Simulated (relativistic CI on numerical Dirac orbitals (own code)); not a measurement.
## One change at a time: Ds⁷³⁺

Base calculation: Dirac-Coulomb-Breit CI, KLI orbitals optimised for each configuration, a model potential for QED, unscaled Slater integrals.

Configurations in the expansion (outside the closed core [Ar] 3d10): 4s2 4p6 4d, 4s2 4p6 4f, 4s2 4p5 4d2, 4s2 4p5 4d 4f, 4s 4p6 4d2, 4s 4p6 4d 4f, 4s2 4p6 5s, 4s2 4p6 5p, 4s2 4p5 4d 5s, 4s2 4p6 5d, 4s2 4p6 5f, 4s2 4p6 5g, 4s2 4p5 4d 5p, 4p6 4d2 4f, 4s 4p6 4f 5s, 4s2 4p5 4d 5d, 4s2 4p6 6s, 4p6 4d3, 4p5 4d4, 4p5 4d3 4f, 4p6 4d 4f2, 4p6 4f3, 4p5 4d2 4f2, 4p5 4d 4f3, 4p6 4f2 5s, 4s 4p6 4f2, 4s 4p5 4f3, 4s 4p6 4f 5p, 4s 4p5 4f2 5p, 4p6 4f2 5p. Double excitations out of closed p, d and f shells are left out; levels of such configurations are missing from the list, as are those of other unlisted configurations, and high levels can miss mixing partners. These lack a partner that the ground configuration has and come out too high: 4s2 4p5 4d 5s, 4s2 4p5 4d 5p, 4s2 4p5 4d 5d, 4s2 4p6 5d, 4s2 4p6 5f.

The lowest level and the first level of each name with at least 55 % of one term (blank where a level has no safe partner in the second run):

```tsv
Level	Base (eV)	Shift (eV)
4s2 4p6 4d 2D_3/2	0.000	0.000
4s2 4p6 4d 2D_5/2	149.857	-0.001
4s2 4p5 4d2 4D°_1/2	296.837	-0.311
4s2 4p5 4d2 4G°_9/2	441.532	-0.309
4s2 4p5 4d2 2H°_11/2	449.540	-0.308
4s2 4p5 4d2 2G°_9/2	463.713	-0.309
4s2 4p5 4d2 2P°_1/2	495.356	-0.312
4s2 4p6 4f 2F°_5/2	524.305	-0.403
4s2 4p6 4f 2F°_7/2	544.506	-0.455
4s2 4p5 4d2 4G°_11/2	590.513	-0.306
4s2 4p5 4d 4f 4G_5/2	772.355	-0.706
4s2 4p5 4d 4f 4D_1/2	790.354	-0.710
```

At this charge energies of transitions that change n are usually good to better than 1 %, and those within a shell (Δn = 0) to a few per cent.

(1) One thing was changed in a second run, which moved the levels as shown. Which?
A. QED terms removed
B. configuration mixing switched off
C. Breit term removed
D. one mean potential for all configurations

## Answers

(1) D. One mean potential for all configurations. One potential for all configurations removes the relaxation of the orbitals, which moves whole configurations and changes the integrals a little.

LS names give the leading component of a level, which can be under half, so a name can repeat, a term be missing and a line seem to break the LS rules.

Timing: two timed runs behind this took 11 s of wall time each, on one thread of AMD EPYC 9R45 (Zen 5). The hosts were shared, so the times are rough.
